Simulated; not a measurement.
A set of 12 reactions (atomization), with CCSD(T)/CBS values in kJ/mol:

```json
{"reaction": "`B[O][AlH][CH2]S` → Al• + B• + C• + 6 H• + O• + S•", "ΔE": "3892.5"}
{"reaction": "`FCC1(F)C=N1` → 3 C• + 2 F• + 3 H• + N•", "ΔE": "3694.8"}
{"reaction": "`BC[SiH2]S[SiH3]` → B• + C• + 9 H• + S• + 2 Si•", "ΔE": "4648.6"}
{"reaction": "`[SiH3]SS[SiH3]` → 6 H• + 2 S• + 2 Si•", "ΔE": "2897.7"}
{"reaction": "`N#CC1CCCC1` → 6 C• + 9 H• + N•", "ΔE": "6946.6"}
{"reaction": "`CC#[N+][Ag-][CH3]` → Ag• + 3 C• + 6 H• + N•", "ΔE": "4135.4"}
{"reaction": "`NC(S)C=O` → 2 C• + 5 H• + N• + O• + S•", "ΔE": "3766.5"}
{"reaction": "`B/C=C/O` → B• + 2 C• + 5 H• + O•", "ΔE": "3545.2"}
{"reaction": "`CO[SiH2][AlH2]` → Al• + C• + 7 H• + O• + Si•", "ΔE": "3533.6"}
{"reaction": "`CCB(F)Cl` → B• + 2 C• + Cl• + F• + 5 H•", "ΔE": "4013.9"}
{"reaction": "`CC(C)(C)C` → 5 C• + 12 H•", "ΔE": "6692.6"}
{"reaction": "`[AlH2][O]C=S` → Al• + C• + 3 H• + O• + S•", "ΔE": "2395.8"}
```

Program: an electronic-structure code. Geometries: PBE0-D4/def2-TZVP. ΔE: electronic, gas phase. CCSD(T)/CBS is the MP2 limit (def2-TZVPP, def2-QZVPP) plus CCSD(T) − MP2 in def2-TZVPP, frozen cores. Small cases extrapolate CCSD(T) itself. DFT in def2-TZVPP. B3LYP here is the variant with VWN-RPA as its local correlation; programs differ in this. Open shells (•) are unrestricted, without spin–orbit coupling. Spin–orbit coupling would lower the free atoms: a little for Al, B, C, Cl, F, O, S, Si. def2 core potentials past Kr. For Ag outer-core shells are correlated without core-valence functions, so the limit isn't a true one: a few kJ/mol of doubt a bond, and 10 to 20 or more in all where bonds break to atoms. One conformer a species, not always the lowest.

Question: Give the mean, mean absolute and largest difference (level minus CCSD(T)/CBS, kJ/mol) for: PBE0-D4, ωB97X-V, ωB97M-V, B2PLYP, PBE, B3LYP, MP2/def2-TZVPP, SCS-MP2/def2-TZVPP, CCSD/def2-TZVPP, CCSD(T)/def2-TZVPP, HF/def2-QZVPP, MP2/def2-QZVPP, SCS-MP2/def2-QZVPP, HF/CBS(def2). (Estimate.)

Answer: the program gave:
```json
{"level": "PBE0-D4", "mean": "15.7", "mean absolute": "35.0", "largest": "89.6"}
{"level": "ωB97X-V", "mean": "17.6", "mean absolute": "17.8", "largest": "36.4"}
{"level": "ωB97M-V", "mean": "20.7", "mean absolute": "21.9", "largest": "36.9"}
{"level": "B2PLYP", "mean": "-40.0", "mean absolute": "40.0", "largest": "-68.0"}
{"level": "PBE", "mean": "65.1", "mean absolute": "83.3", "largest": "186.6"}
{"level": "B3LYP", "mean": "-34.1", "mean absolute": "36.0", "largest": "-66.9"}
{"level": "MP2/def2-TZVPP", "mean": "-37.4", "mean absolute": "42.0", "largest": "-99.3"}
{"level": "SCS-MP2/def2-TZVPP", "mean": "-54.6", "mean absolute": "54.6", "largest": "-92.9"}
{"level": "CCSD/def2-TZVPP", "mean": "-168.7", "mean absolute": "168.7", "largest": "-266.8"}
{"level": "CCSD(T)/def2-TZVPP", "mean": "-105.1", "mean absolute": "105.1", "largest": "-156.5"}
{"level": "HF/def2-QZVPP", "mean": "-1114.3", "mean absolute": "1114.3", "largest": "-1834.7"}
{"level": "MP2/def2-QZVPP", "mean": "24.9", "mean absolute": "42.7", "largest": "91.4"}
{"level": "SCS-MP2/def2-QZVPP", "mean": "15.4", "mean absolute": "19.4", "largest": "43.4"}
{"level": "HF/CBS(def2)", "mean": "-1113.4", "mean absolute": "1113.4", "largest": "-1833.8"}
```

The largest T1 diagnostic in the set is 0.018, for Al• (customary mark 0.045).

CCSD(T)/CBS is a level of theory with its own doubt, and the functionals carry their triple-zeta basis error, so these figures describe this set and don't rank the functionals.

Wall times of runs on species here (7 to 17 atoms): PBE0-D4/def2-TZVPP single point (12 runs), 1.1 to 15 s each on 2 to 4 threads, plus one NVIDIA H100 GPU for 2 of the runs; CCSD(T)/def2-QZVPP single point, 7.5 s on one NVIDIA H100 GPU, with 2 threads; wB97M-V/def2-TZVPP single point (12 runs), 3.5 to 21 s each on 2 to 4 threads, plus one NVIDIA H100 GPU for 2 of the runs; MP2/def2-QZVPP single point (11 runs), 5.5 to 49 s each on 2 to 4 threads, plus one NVIDIA H100 GPU for 2 of the runs; PBE0-D4/def2-TZVP relaxation (12 runs), 11 s to 1.8 min each on 2 to 4 threads, plus one NVIDIA H100 GPU for 2 of the runs; PBE0-D4/def2-TZVP vibrational analysis (5 runs), 33 s to 4.1 min each on 2 to 4 threads, plus one NVIDIA H100 GPU for one of the runs. They ran on various AMD EPYC, Arm Neoverse and Intel Xeon processors. The hosts and some GPUs were shared, and the program was a development build.
